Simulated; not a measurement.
Tc, configuration [Kr] 4d5 5s2. All-electron calculation, Dirac Kohn-Sham, BLYP, spin-unpolarised, spherical densities, finite nucleus; open shells are shared between the two j in proportion to 2j + 1; Fermi nuclear charge, rms radius 4.4112 fm. Program: a radial shooting solver on a logarithmic mesh with Libxc functionals.

Normalised radial functions P(r) = r R(r) (large component), r in bohr:

r	4p1/2	4d5/2
0.001843	0.0028	0.0000
0.002908	0.0054	0.0000
0.004588	0.0110	0.0001
0.007239	0.0226	0.0002
0.01142	0.0466	0.0007
0.01817	0.0944	0.0026
0.02866	0.1758	0.0088
0.04522	0.2864	0.0276
0.07135	0.3621	0.0768
0.1126	0.2472	0.1796
0.1776	-0.1671	0.3225
0.2802	-0.5538	0.3771
0.4421	-0.2199	0.1359
0.6975	0.7064	-0.3845
1.101	1.0397	-0.7743
1.75	0.5213	-0.7006
2.762	0.1016	-0.3842
4.357	0.0059	-0.1296
6.874	0.0001	-0.0225
10.85	0.0000	-0.0014
17.11	0.0000	0.0000

4p1/2: eigenvalue -47.162 eV, 2 radial nodes at r = 0.152, 0.497 bohr, <r> = 1.15 bohr, 90 % of the charge inside 1.71 bohr. 4d5/2: eigenvalue -6.375 eV, 1 radial node at r = 0.505 bohr, <r> = 1.74 bohr, 90 % of the charge inside 2.82 bohr.

Timing: the calculation behind this took 0.16 s (wall time) on one thread of Intel Xeon Platinum 8488C. The host was shared with other jobs.
